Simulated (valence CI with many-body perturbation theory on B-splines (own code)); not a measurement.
Energy levels of No⁷¹⁺

Method: configuration interaction combined with many-body perturbation theory (CI+MBPT): three valence electrons over a frozen Dirac-Fock core [Ar] 3d10, radial functions for each j: 11 s, 11 p, 10 d, 8 f, 5 g, 2 h, with the one-electron correlation potential Σ1, the two-electron term Σ2, the three-electron term Σ3, Breit, model QED; selected CI, second order for the rest, scaled by the run's own slope (own B-spline code, finite nucleus).

No measured spectrum was set against this ion. As an estimate, large intervals hold to a few tenths of a per cent, small ones and those within an open d or f shell to about a per cent.

Levels 181 to 185 of 185, with energies above the lowest level, (4s^2 4p1/2) J=1/2. "Leading %" is the weight of the configuration and term that name the level; weights of strongly mixed levels are sums over their largest components and can fall short. In the jj column 3d3/2^4 stands for four electrons in 3d with j = 3/2. Lifetimes count E1, E2, E3, M1 and M2 decay at the calculated energies, and are blank where another channel may lead or the interval is too uncertain; long ones can be off by a factor of two.

| No. | Configuration | Term | J | E (eV) | Leading % | g | Leading jj | Lifetime |
| --- | --- | --- | --- | --- | --- | --- | --- | --- |
| 181 | 4s 4d 4f | 2P° | 3/2 | 2358.8 | 72 | 1.315 | 4s 4d5/2 4f7/2 (97 %) | 409 fs |
| 182 | 4p 4d 4f | 4H | 7/2 | 2358.9 | 49 | 0.801 | 4p1/2 4d3/2 4f5/2 (99 %) | 578 fs |
| 183 | 4p 4d 4f | 2D | 3/2 | 2362.3 | 40 | 0.823 | 4p1/2 4d3/2 4f5/2 (98 %) | 455 fs |
| 184 | 4p 4d 4f | 2G | 7/2 | 2376.4 | 39 | 0.838 | 4p1/2 4d3/2 4f5/2 (98 %) | 71.1 fs |
| 185 | 4p 4d 4f | 2P | 1/2 | 2378.4 | 42 | 0.948 | 4p1/2 4d3/2 4f5/2 (99 %) | 638 fs |

The run behind this took 2 min (wall time) on one thread of Arm Neoverse V1. The host was shared with other jobs, which can slow a run.
